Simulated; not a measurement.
Values are calculated unless marked as measured or tabulated.
All-electron atom: Bh II in [Rn] 5f14 6d3 7s2 7p1 (not the ground configuration). Level of theory: Dirac Kohn-Sham, LDA (Slater exchange, Perdew-Wang correlation), spin-unpolarised, spherical densities, point nucleus; open shells fill j = l - 1/2 first (a radial shooting solver on a logarithmic mesh with Libxc functionals).

Normalised radial functions P(r) = r R(r) (large component), r in bohr:

r            5f5/2    6p3/2    7p3/2
0.0005507   0.0000   0.0008   0.0003
0.0008972   0.0000   0.0020   0.0006
0.001462    0.0000   0.0047   0.0015
0.002362    0.0000   0.0108   0.0034
0.003848    0.0000   0.0243   0.0077
0.006268    0.0001   0.0521   0.0166
0.01013     0.0005   0.1007   0.0320
0.0165      0.0027   0.1673   0.0532
0.02688     0.0132   0.2011   0.0639
0.04344     0.0556   0.0889   0.0282
0.07077     0.1945  -0.1902  -0.0605
0.1153      0.4842  -0.2036  -0.0644
0.1863      0.6761   0.2913   0.0929
0.3035      0.1377   0.0975   0.0283
0.4945     -0.9353  -0.5412  -0.1684
0.7991     -1.1560   0.3575   0.1329
1.302      -0.5617   1.0077   0.2262
2.121      -0.1228   0.4561  -0.2804
3.427      -0.0104   0.0597  -0.5853
5.583      -0.0002   0.0014  -0.3270
9.095      0.0000   0.0000  -0.0520

5f5/2: eigenvalue -49.640 eV, 1 radial node at r = 0.324 bohr, <r> = 0.821 bohr, 90 % of the charge inside 1.26 bohr. 6p3/2: eigenvalue -49.526 eV, 4 radial nodes at r = 0.0515, 0.143, 0.321, 0.698 bohr, <r> = 1.39 bohr, 90 % of the charge inside 2.00 bohr. 7p3/2 (empty): eigenvalue -7.312 eV, 5 radial nodes at r = 0.0515, 0.143, 0.319, 0.683, 1.67 bohr, <r> = 3.91 bohr, 90 % of the charge inside 5.68 bohr.

Cost: the calculation behind this took 0.31 s of wall time on one thread (processor not recorded).
